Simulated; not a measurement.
Reactions of `[SiH3][SiH2]S[SiH3]`.

Calculated with an electronic-structure code (gas phase, PBE0-D4/def2-TZVP geometries, no zero-point term in ΔE). CCSD(T)/CBS is the MP2 limit (def2-TZVPP, def2-QZVPP) plus CCSD(T) − MP2 in def2-TZVPP, frozen cores. This one scheme is used for every species. For Ga, Se outer-core shells are correlated without core-valence functions, which leaves a few kJ/mol of doubt a bond. Scalar relativity is left out up to krypton. Each species was taken in one conformer, which may not be the lowest.

(1) Order these by ΔE at CCSD(T)/CBS, lowest first. (Best estimate.)
A. `[SiH3][SiH2]S[SiH3]` + `B[SeH]` → `B[Se][SiH2][SiH3]` + `[SiH3]S`
B. `[SiH3][SiH2]S[SiH3]` + `CO[SiH2]S` → `CO[SiH2]S[SiH3]` + `[SiH3][SiH2]S`
C. `[SiH3][SiH2]S[SiH3]` + `C=C(O)F` → `C=C(F)[SiH3]` + `O[SiH2]S[SiH3]`
D. `[SiH3][SiH2]S[SiH3]` + `CCNc1ccccc1` → `CCN([SiH3])c1ccccc1` + `[SiH3][SiH2]S`
E. `[SiH3][SiH2]S[SiH3]` + `BOCCS` → `BO[SiH2]S[SiH3]` + `[SiH3]CCS`
F. `[SiH3][SiH2]S[SiH3]` + `N[SiH2][SiH3]` → `[SiH3][SiH2]N[SiH2][SiH3]` + `[SiH3]S`
G. `[SiH3][SiH2]S[SiH3]` + `C[O][Al]([CH3])[Cl]` → `[CH3][Al]([Cl])[O][SiH3]` + `CS[SiH2][SiH3]`
H. `[SiH3][SiH2]S[SiH3]` + `[CH3][AlH][CH2][GaH2]` → `[SiH3][SiH2][CH2][GaH2]` + `[CH3][AlH][S][SiH3]`

Largest T1 diagnostic: 0.014, for `B[Se][SiH2][SiH3]`.

Results:

(1) E (-158.6 kJ/mol), C (-136.8 kJ/mol), G (-92.1 kJ/mol), H (-53.1 kJ/mol), B (-5.3 kJ/mol), A (+4.0 kJ/mol), F (+12.7 kJ/mol), D (+22.7 kJ/mol).

Wall-clock times of runs on species here: PBE0-D4/def2-TZVP vibrational analysis (15 runs), 28 s to 4.3 min each. They ran on 2 to 4 threads of various AMD EPYC, Arm Neoverse and Intel Xeon processors (where recorded), plus one NVIDIA H100 GPU for 3 of the runs. Some shared hosts and GPUs; development build.
